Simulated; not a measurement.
All-electron atom: Rn II in [Xe] 4f14 5d10 6s1 6p6 (not the ground configuration).

All-electron calculation, scalar-relativistic Kohn-Sham, PBE, spin-polarised, spherical densities, finite nucleus; open shells are filled with parallel spins first (spin-orbit coupling, left out, can overturn this in heavy ions); Fermi nuclear charge, rms radius 5.6915 fm. Program: a radial shooting solver on a logarithmic mesh with Libxc functionals.

Energy parts (hartree):
part                       energy
total                 -23546.4104
kinetic                26980.4838
electron-nucleus      -59024.7006
Hartree                 8916.8724
exchange-correlation    -419.0661

Orbitals (lengths in bohr, moments of r in powers of bohr; <r^-3> diverges for s and p1/2):
orbital  occ.  eigenvalue (hartree)  <r^-3>   <1/r>
1s up       1             -3622.130       -   109.2
1s down     1             -3622.128       -   109.2
2s up       1             -659.9875       -   25.70
2s down     1             -659.9867       -   25.70
2p up       3             -559.9542   35840   22.18
2p down     3             -559.9533   35840   22.18
3s up       1             -162.1815       -   9.515
3s down     1             -162.1804       -   9.515
3p up       3             -133.8794    8469   8.506
3p down     3             -133.8784    8469   8.506
3d up       5             -106.6970   995.1   7.949
3d down     5             -106.6960   995.1   7.949
4s up       1             -38.97636       -   4.123
4s down     1             -38.97473       -   4.123
4p up       3             -29.70522    2141   3.680
4p down     3             -29.70341    2141   3.680
4d up       5             -19.49941   225.4   3.318
4d down     5             -19.49734   225.4   3.318
4f up       7              -8.37640   47.99   2.951
4f down     7              -8.37418   47.99   2.951
5s up       1              -7.81364       -   1.790
5s down     1              -7.80978       -   1.791
5p up       3              -5.10695   445.8   1.544
5p down     3              -5.10201   446.3   1.545
5d up       5              -2.10826   34.60   1.223
5d down     5              -2.09712   34.82   1.227
6s up       1              -1.17959       -  0.7111
6s down     0              -1.15092       -  0.7091
6p up       3              -0.62221   55.82  0.5527
6p down     3              -0.60055   53.93  0.5456

The highest occupied level is 6p down at -16.342 eV. The configuration is held as typed, so some empty levels lie below it. The spin density at the nucleus is 588.5 e/bohr^3 (1s 1.7, 2s 0.6, 3s 0.2, 4s -0.1, 5s 0.1, 6s 585.9).

Run time: the calculation behind this took 0.37 s on one thread (processor not recorded).
